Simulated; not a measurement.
The structure below was handed to an optimiser as a first guess. CH7FSi2 (intended: SMILES FC[SiH2][SiH3]), bond C2-Si3 stretched by 0.9 A.

```xyz
11

F     -1.9991    -1.8734     0.3276
C     -1.9284    -0.6021     0.8639
Si    -0.0797     0.8960    -0.5477
Si     1.9334    -0.0566    -0.3819
H     -1.6181    -0.6655     1.9271
H     -2.9238    -0.1172     0.7973
H     -0.0235     2.2550     0.0103
H     -0.4773     0.9607    -1.9618
H      1.8751    -1.4166    -0.9379
H      2.3256    -0.1215     1.0336
H      2.9158     0.7411    -1.1305
```
Charge 0, spin multiplicity 1.

Task: Does this structure survive relaxation with B3LYP (VWN5)/def2-TZVP, restricted, and what comes out?

Result: After 14 energy evaluations the energy has fallen by 48.2 kcal/mol and the intended bonds are there. Against the start: Newly counted as bonds: C2–Si3 (2.77 → 1.91 Å). The end point (C1): minimum.

Final geometry:
```xyz
11

F     -1.5403    -1.6770     0.2336
C     -1.5839    -0.3342     0.6522
Si    -0.3645     0.7126    -0.3766
Si     1.8097    -0.1815    -0.3098
H     -1.3370    -0.3098     1.7173
H     -2.6134     0.0153     0.5356
H     -0.3794     2.0821     0.2037
H     -0.8521     0.7936    -1.7763
H      1.8605    -1.5044    -0.9762
H      2.2534    -0.3347     1.0986
H      2.7472     0.7380    -1.0020
```

Another start of this set ends 57.4 kcal/mol lower at this level (F[SiH2]C[SiH3]; C1). Bonds are judged by distance (1.2 times the sum of covalent radii, 1.32 for bridging hydrogen, 1.5 where pieces are held stiffly; atoms across a flat four-ring of two O, N, S or halogen bridges, and doubly bridged s-block atoms, are not joined).

The first relaxation and Hessian took about 6 core-minutes (a rough figure).
